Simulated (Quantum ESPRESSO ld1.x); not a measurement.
These are the eigenvalues of the occupied orbitals of an atom or ion with whole-number occupations (Ry). Calculated with ld1.x of Quantum ESPRESSO 7.5: scalar-relativistic Kohn-Sham, LDA (Slater exchange, Perdew-Zunger correlation), spin-polarised, spherical densities, point nucleus.

orbital  eigenvalue
1s         -8544.74
2s         -1611.51
2p         -1341.31
3s         -419.491
3p         -344.530
3d         -279.640
4s         -119.281
4p         -94.7797
4d         -70.1967
4f         -44.1433
5s         -39.1369
5p         -31.3953
5d         -23.1563

Which element is it, and in what charge state? The configuration may be excited. Open shells, if any, are filled with parallel spins first.

Answer. Z = 92, uranium, charge +14: U14+ in [Xe] 4f14 5d10. The list shows which subshells hold electrons but not how many an open one holds; the 1s level, -4272.4 hartree, gives Z - s = 92.4 by -(Z - s)^2/2, which with screening and relativity narrows Z to a few neighbours, and the depths of the outer levels then fix element, charge and occupations together.

The run behind this took 0.97 s (wall time) on one thread (processor not recorded).
